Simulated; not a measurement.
Coupled-cluster diagnostics for In(NMe2Et)H3 (C₄H₁₄InN).

Geometry of the singlet (r2SCAN-D4/def2-SVP):

```csv
atom,x (Å),y (Å),z (Å)
In1,-0.131,1.011,-2.031
N2,0.424,0.100,0.130
C3,1.866,-0.174,0.095
C4,0.133,1.115,1.149
C5,-0.302,-1.166,0.381
C6,-1.815,-1.045,0.384
H7,2.214,-0.591,1.061
H8,2.415,0.753,-0.118
H9,2.084,-0.899,-0.703
H10,-0.930,1.390,1.122
H11,0.391,0.750,2.164
H12,0.723,2.018,0.937
H13,0.011,-1.865,-0.411
H14,0.050,-1.588,1.347
H15,-2.254,-2.049,0.476
H16,-2.185,-0.598,-0.552
H17,-2.191,-0.444,1.226
H18,1.275,2.038,-2.127
H19,-1.660,1.757,-1.656
H20,-0.119,-0.514,-2.874
```

In the def2 sets In takes a core potential; there is no spin–orbit coupling. Correlated methods freeze 9 core orbitals; core or outer-core shells of In are correlated, in sets that lack core-valence functions.

Problem. Estimate the CCSD(T) correlation energy, the shares of MP2 and (T), T1 and the reference's ⟨S²⟩ for: charge 0, singlet, own geometry in def2-SVP; and the rough time on 2 threads of AMD EPYC 7R13 on a shared host and a share (18 GiB) of an NVIDIA H100 80GB HBM3.

Solution. 
```
                          state     basis  correlation (eV)  MP2 share (%)  (T) share (%)     T1  ⟨S²⟩ (pure)  wall time
charge 0, singlet, own geometry  def2-SVP           -26.963           88.1            2.9  0.009  0.00 (0.00)       19 s
```
Customary marks for T1 are 0.02 (closed shells), 0.045 (open shells) and about 0.05 (3d metals). T1 stays under 0.02 throughout.
